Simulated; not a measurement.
## Nudged elastic band run: H3LiOSSi

Input file:

```yaml
crystal:
  periodic: [false, false, false]
  atoms:
    - { symbol: Li, position_ang: [0.603612, -2.523101, 1.866632] }
    - { symbol: O, position_ang: [0.934576, -1.336622, 0.861741] }
    - { symbol: S, position_ang: [1.453938, -0.169027, -0.176197] }
    - { symbol: Si, position_ang: [-0.411091, 0.819089, -0.560724] }
    - { symbol: H, position_ang: [-0.132268, 1.93896, -1.511776] }
    - { symbol: H, position_ang: [-1.025203, 1.372768, 0.686963] }
    - { symbol: H, position_ang: [-1.423584, -0.102066, -1.16665] }
basis:
  gaussian: { orbitals: def2-SVP }
hamiltonian:
  xc: b3lyp
neb:
  order_check: false
  images: 7
  f_tol: 0.05
  max_iterations: 60
  final_atoms:
    - { symbol: Li, position_ang: [1.65548775, -1.54473958, 2.2531499] }
    - { symbol: O, position_ang: [0.92230375, -1.34598996, 0.85612967] }
    - { symbol: S, position_ang: [0.21681655, -1.31562927, -0.63113255] }
    - { symbol: Si, position_ang: [-0.55368625, 0.68661559, -0.61342818] }
    - { symbol: H, position_ang: [0.53086633, 1.70544296, -0.45250674] }
    - { symbol: H, position_ang: [-1.52227678, 0.90635308, 0.50639694] }
    - { symbol: H, position_ang: [-1.24953134, 0.90794817, -1.91862004] }
  initial_path:
    images:
      - { positions_ang: [[0.603612, -2.523101, 1.866632], [0.934576, -1.336622, 0.861741], [1.453938, -0.169027, -0.176197], [-0.411091, 0.819089, -0.560724], [-0.132268, 1.93896, -1.511776], [-1.025203, 1.372768, 0.686963], [-1.423584, -0.102066, -1.16665]] }
      - { positions_ang: [[0.66500091, -2.60461771, 1.58664135], [0.9366435, -1.32748047, 0.84562755], [1.36713887, -0.04447146, 0.09267969], [-0.42598482, 0.8315141, -0.52170531], [-0.06485712, 1.68477377, -1.56482623], [-1.02567864, 1.57041208, 0.51666261], [-1.45228271, -0.11012931, -0.95509066]] }
      - { positions_ang: [[0.72638982, -2.68613443, 1.3066507], [0.938711, -1.31833894, 0.8295141], [1.28033974, 0.08008408, 0.36155638], [-0.44087864, 0.84393919, -0.48268662], [0.00255375, 1.43058755, -1.61787645], [-1.02615427, 1.76805617, 0.34636221], [-1.48098141, -0.11819262, -0.74353132]] }
      - { positions_ang: [[0.78777873, -2.76765114, 1.02666004], [0.94077851, -1.30919742, 0.81340065], [1.19354062, 0.20463962, 0.63043307], [-0.45577246, 0.85636429, -0.44366793], [0.06996463, 1.17640132, -1.67092668], [-1.02662991, 1.96570025, 0.17606182], [-1.50968012, -0.12625593, -0.53197198]] }
      - { positions_ang: [[0.84916764, -2.84916786, 0.74666939], [0.94284601, -1.30005589, 0.7972872], [1.10674149, 0.32919516, 0.89930977], [-0.47066628, 0.86878939, -0.40464924], [0.13737551, 0.9222151, -1.72397691], [-1.02710554, 2.16334434, 0.00576143], [-1.53837882, -0.13431924, -0.32041264]] }
      - { positions_ang: [[1.05074766, -2.52306079, 1.12328952], [0.93771044, -1.31153941, 0.81199782], [0.88426025, -0.08201095, 0.51669919], [-0.49142127, 0.82324594, -0.45684398], [0.23574821, 1.11802207, -1.40610937], [-1.15089835, 1.84909653, 0.1309203], [-1.46616695, 0.12624761, -0.71996449]] }
      - { positions_ang: [[1.25232769, -2.19695372, 1.49990965], [0.93257488, -1.32302292, 0.82670843], [0.66177902, -0.49321705, 0.13408861], [-0.51217626, 0.77770249, -0.50903871], [0.33412092, 1.31382903, -1.08824182], [-1.27469116, 1.53484871, 0.25607918], [-1.39395508, 0.38681447, -1.11951634]] }
      - { positions_ang: [[1.45390772, -1.87084665, 1.87652977], [0.92743931, -1.33450644, 0.84141905], [0.43929778, -0.90442316, -0.24852197], [-0.53293125, 0.73215904, -0.56123344], [0.43249362, 1.509636, -0.77037428], [-1.39848397, 1.2206009, 0.38123806], [-1.32174321, 0.64738132, -1.51906819]] }
      - { positions_ang: [[1.65548775, -1.54473958, 2.2531499], [0.92230375, -1.34598996, 0.85612967], [0.21681655, -1.31562927, -0.63113255], [-0.55368625, 0.68661559, -0.61342818], [0.53086633, 1.70544296, -0.45250674], [-1.52227678, 0.90635308, 0.50639694], [-1.24953134, 0.90794817, -1.91862004]] }
```

Run as:

```bash
$ dft run input.yaml --threads 1 --pin off --max-ram 2048MiB --backend cpu --events-out ev --progress --plain --runs-dir out
```

Output, in part (warnings, iteration lines):

```
NEB end point (image 0): max|allowed force component| = 8.907e-3 eV/Å (the criterion of neb.relax_end_points is 1.000e-2)
NEB end point (image 8): max|allowed force component| = 9.364e-3 eV/Å (the criterion of neb.relax_end_points is 1.000e-2)
NEB iter   1: max|band force component| = 5.855e1 eV/Å  barrier→ = 23.6942 eV  barrier← = 23.6942 eV  Δτ_max = 0.2000 Å  (245 SCF iters)
NEB iter   2: max|band force component| = 1.294e1 eV/Å  barrier→ = 7.7397 eV  barrier← = 7.7397 eV  Δτ_max = 0.1971 Å  (222 SCF iters)
NEB iter   3: max|band force component| = 8.996e0 eV/Å  barrier→ = 3.3162 eV  barrier← = 3.3162 eV  Δτ_max = 0.1951 Å  (220 SCF iters)
NEB iter   4: max|band force component| = 4.625e0 eV/Å  barrier→ = 1.1610 eV  barrier← = 1.1610 eV  Δτ_max = 0.1991 Å  (211 SCF iters)
NEB iter   5: max|band force component| = 2.083e0 eV/Å  barrier→ = 0.4619 eV  barrier← = 0.4618 eV  Δτ_max = 0.2000 Å  (208 SCF iters)
NEB iter   6: max|band force component| = 1.159e0 eV/Å  barrier→ = 0.2679 eV  barrier← = 0.2679 eV  Δτ_max = 0.2000 Å  (210 SCF iters)
NEB iter   7: max|band force component| = 1.330e0 eV/Å  barrier→ = 0.2290 eV  barrier← = 0.2290 eV  Δτ_max = 0.2000 Å  (205 SCF iters)
NEB iter   8: max|band force component| = 1.475e0 eV/Å  barrier→ = 0.2028 eV  barrier← = 0.2028 eV  Δτ_max = 0.1978 Å  (213 SCF iters)
NEB iter   9: max|band force component| = 1.645e0 eV/Å  barrier→ = 0.1487 eV  barrier← = 0.1487 eV  Δτ_max = 0.1939 Å  (208 SCF iters)
NEB iter  10: max|band force component| = 2.277e0 eV/Å  barrier→ = 0.2136 eV  barrier← = 0.2136 eV  Δτ_max = 0.1958 Å  (209 SCF iters)
NEB iter  11: max|band force component| = 3.177e0 eV/Å  barrier→ = 0.3278 eV  barrier← = 0.3278 eV  Δτ_max = 0.2000 Å  (210 SCF iters)
NEB iter  12: max|band force component| = 3.667e0 eV/Å  barrier→ = 0.4288 eV  barrier← = 0.4288 eV  Δτ_max = 0.2000 Å  (211 SCF iters)
NEB iter  13: max|band force component| = 4.182e0 eV/Å  barrier→ = 0.5872 eV  barrier← = 0.5872 eV  Δτ_max = 0.1952 Å  (211 SCF iters)
NEB iter  14: max|band force component| = 2.420e0 eV/Å  barrier→ = 0.2950 eV  barrier← = 0.2950 eV  Δτ_max = 0.1941 Å  (205 SCF iters)
NEB iter  15: max|band force component| = 2.317e0 eV/Å  barrier→ = 0.2076 eV  barrier← = 0.2076 eV  Δτ_max = 0.1953 Å  (206 SCF iters)
NEB iter  16: max|band force component| = 2.690e0 eV/Å  barrier→ = 0.3056 eV  barrier← = 0.3056 eV  Δτ_max = 0.2000 Å  (207 SCF iters)
NEB iter  17: max|band force component| = 2.824e0 eV/Å  barrier→ = 0.2806 eV  barrier← = 0.2806 eV  Δτ_max = 0.1976 Å  (209 SCF iters)
NEB iter  18: max|band force component| = 3.296e0 eV/Å  barrier→ = 0.4932 eV  barrier← = 0.4932 eV  Δτ_max = 0.2000 Å  (206 SCF iters)
NEB iter  19: max|band force component| = 3.978e0 eV/Å  barrier→ = 0.6904 eV  barrier← = 0.6904 eV  Δτ_max = 0.1979 Å  (210 SCF iters)
NEB iter  20: max|band force component| = 4.047e0 eV/Å  barrier→ = 0.7347 eV  barrier← = 0.7347 eV  Δτ_max = 0.2000 Å  (208 SCF iters)
NEB iter  21: max|band force component| = 4.372e0 eV/Å  barrier→ = 0.9132 eV  barrier← = 0.9132 eV  Δτ_max = 0.2000 Å  (209 SCF iters)
NEB iter  22: max|band force component| = 3.959e0 eV/Å  barrier→ = 0.7615 eV  barrier← = 0.7615 eV  Δτ_max = 0.2000 Å  (208 SCF iters)
NEB iter  23: max|band force component| = 3.437e0 eV/Å  barrier→ = 0.7892 eV  barrier← = 0.7892 eV  Δτ_max = 0.2000 Å  (204 SCF iters)
NEB iter  24: max|band force component| = 3.689e0 eV/Å  barrier→ = 0.9371 eV  barrier← = 0.9371 eV  Δτ_max = 0.2000 Å  (207 SCF iters)
NEB iter  25: max|band force component| = 4.365e0 eV/Å  barrier→ = 1.3377 eV  barrier← = 1.3377 eV  Δτ_max = 0.2000 Å  (207 SCF iters)
NEB iter  26: max|band force component| = 4.677e0 eV/Å  barrier→ = 1.5333 eV  barrier← = 1.5333 eV  Δτ_max = 0.2000 Å  (208 SCF iters)
NEB iter  27: max|band force component| = 4.735e0 eV/Å  barrier→ = 1.6265 eV  barrier← = 1.6265 eV  Δτ_max = 0.2000 Å  (210 SCF iters)
NEB iter  28: max|band force component| = 4.641e0 eV/Å  barrier→ = 1.6117 eV  barrier← = 1.6117 eV  Δτ_max = 0.2000 Å  (208 SCF iters)
NEB iter  29: max|band force component| = 4.357e0 eV/Å  barrier→ = 1.4313 eV  barrier← = 1.4313 eV  Δτ_max = 0.2000 Å  (207 SCF iters)
NEB iter  30: max|band force component| = 4.018e0 eV/Å  barrier→ = 1.1840 eV  barrier← = 1.1840 eV  Δτ_max = 0.1965 Å  (214 SCF iters)
NEB iter  31: max|band force component| = 3.827e0 eV/Å  barrier→ = 1.1191 eV  barrier← = 1.1191 eV  Δτ_max = 0.1954 Å  (212 SCF iters)
NEB iter  32: max|band force component| = 2.645e0 eV/Å  barrier→ = 0.7735 eV  barrier← = 0.7735 eV  Δτ_max = 0.1766 Å  (215 SCF iters)
NEB iter  33: max|band force component| = 2.019e0 eV/Å  barrier→ = 0.6014 eV  barrier← = 0.6014 eV  Δτ_max = 0.2000 Å  (212 SCF iters)
NEB iter  34: max|band force component| = 1.848e0 eV/Å  barrier→ = 0.5524 eV  barrier← = 0.5524 eV  Δτ_max = 0.2000 Å  (213 SCF iters)
NEB iter  35: max|band force component| = 2.415e0 eV/Å  barrier→ = 0.5743 eV  barrier← = 0.5743 eV  Δτ_max = 0.2000 Å  (201 SCF iters)
NEB iter  36: max|band force component| = 2.738e0 eV/Å  barrier→ = 0.6544 eV  barrier← = 0.6544 eV  Δτ_max = 0.2000 Å  (209 SCF iters)
NEB iter  37: max|band force component| = 2.688e0 eV/Å  barrier→ = 0.5557 eV  barrier← = 0.5557 eV  Δτ_max = 0.1918 Å  (211 SCF iters)
NEB iter  38: max|band force component| = 2.476e0 eV/Å  barrier→ = 0.5061 eV  barrier← = 0.5061 eV  Δτ_max = 0.1999 Å  (211 SCF iters)
NEB iter  39: max|band force component| = 2.586e0 eV/Å  barrier→ = 0.5641 eV  barrier← = 0.5641 eV  Δτ_max = 0.2000 Å  (206 SCF iters)
NEB iter  40: max|band force component| = 2.250e0 eV/Å  barrier→ = 0.5417 eV  barrier← = 0.5417 eV  Δτ_max = 0.1772 Å  (211 SCF iters)
NEB iter  41: max|band force component| = 1.674e0 eV/Å  barrier→ = 0.5113 eV  barrier← = 0.5113 eV  Δτ_max = 0.1973 Å  (205 SCF iters)
NEB iter  42: max|band force component| = 1.157e0 eV/Å  barrier→ = 0.3886 eV  barrier← = 0.3886 eV  Δτ_max = 0.2000 Å  (207 SCF iters)
NEB iter  43: max|band force component| = 1.514e0 eV/Å  barrier→ = 0.3707 eV  barrier← = 0.3707 eV  Δτ_max = 0.1910 Å  (209 SCF iters)
NEB iter  44: max|band force component| = 1.673e0 eV/Å  barrier→ = 0.3741 eV  barrier← = 0.3741 eV  Δτ_max = 0.1693 Å  (208 SCF iters)
NEB iter  45: max|band force component| = 1.812e0 eV/Å  barrier→ = 0.3305 eV  barrier← = 0.3305 eV  Δτ_max = 0.1969 Å  (202 SCF iters)
NEB iter  46: max|band force component| = 1.855e0 eV/Å  barrier→ = 0.3106 eV  barrier← = 0.3106 eV  Δτ_max = 0.1970 Å  (209 SCF iters)
NEB iter  47: max|band force component| = 1.842e0 eV/Å  barrier→ = 0.3213 eV  barrier← = 0.3212 eV  Δτ_max = 0.1985 Å  (209 SCF iters)
NEB iter  48: max|band force component| = 1.688e0 eV/Å  barrier→ = 0.3794 eV  barrier← = 0.3794 eV  Δτ_max = 0.1992 Å  (206 SCF iters)
NEB iter  49: max|band force component| = 1.107e0 eV/Å  barrier→ = 0.4479 eV  barrier← = 0.4479 eV  Δτ_max = 0.1987 Å  (209 SCF iters)
NEB iter  50: max|band force component| = 5.212e-1 eV/Å  barrier→ = 0.4193 eV  barrier← = 0.4193 eV  Δτ_max = 0.1763 Å  (213 SCF iters)
NEB iter  51: max|band force component| = 7.652e-1 eV/Å  barrier→ = 0.3087 eV  barrier← = 0.3087 eV  Δτ_max = 0.2000 Å  (210 SCF iters)
NEB iter  52: max|band force component| = 1.189e0 eV/Å  barrier→ = 0.2544 eV  barrier← = 0.2544 eV  Δτ_max = 0.1031 Å  (201 SCF iters)
NEB iter  53: max|band force component| = 8.899e-1 eV/Å  barrier→ = 0.2355 eV  barrier← = 0.2355 eV  Δτ_max = 0.1010 Å  (185 SCF iters)
NEB iter  54: max|band force component| = 3.937e-1 eV/Å  barrier→ = 0.2089 eV  barrier← = 0.2089 eV  CI = image 4  Δτ_max = 0.2000 Å  (199 SCF iters)
NEB iter  55: max|band force component| = 2.491e-1 eV/Å  barrier→ = 0.1794 eV  barrier← = 0.1794 eV  CI = image 7  Δτ_max = 0.2000 Å  (207 SCF iters)
NEB iter  56: max|band force component| = 3.385e-1 eV/Å  barrier→ = 0.1737 eV  barrier← = 0.1737 eV  CI = image 7  Δτ_max = 0.1006 Å  (206 SCF iters)
NEB iter  57: max|band force component| = 2.658e-1 eV/Å  barrier→ = 0.1690 eV  barrier← = 0.1690 eV  CI = image 7  Δτ_max = 0.1003 Å  (197 SCF iters)
NEB iter  58: max|band force component| = 1.932e-1 eV/Å  barrier→ = 0.1675 eV  barrier← = 0.1675 eV  CI = image 7  Δτ_max = 0.0996 Å  (202 SCF iters)
NEB iter  59: max|band force component| = 1.209e-1 eV/Å  barrier→ = 0.1671 eV  barrier← = 0.1671 eV  CI = image 7  Δτ_max = 0.0990 Å  (208 SCF iters)
NEB iter  60: max|band force component| = 3.146e-1 eV/Å  barrier→ = 0.1671 eV  barrier← = 0.1671 eV  CI = image 7  Δτ_max = 0.0504 Å  (204 SCF iters)
Error: NEB band did not converge after 60 iterations: max|band force component| = 3.15e-1 eV/Å (threshold 5.0e-2); raise `neb.max_iterations` in a new run, which can start from the last band evaluated (`neb.initial_path`, with `crystal.atoms` and `neb.final_atoms` set to its first and last images), …
```

It did not converge within its limit. The band didn't meet its force threshold, so its energies are provisional: the largest band force was still 0.31 eV/Å, and over the last iterations the top stayed at 0.17 eV.

Final band (atoms are numbered from 1 in the order of the input):

```csv
image,path coordinate (Å),energy (eV),dihedral O2–S3–Si4–H6 (°)
0,0.00,0.000,60
1,1.32,0.119,102
2,2.64,0.061,158
3,3.97,0.032,-162
4,5.29,0.127,-102
5,6.61,0.117,-69
6,7.93,0.140,-66
7,9.25,0.167,-61
8,10.43,0.000,-60
```

The run took 20 min on 1 thread of Arm Neoverse V1, with other jobs on the host, peak memory 0.15 GiB.
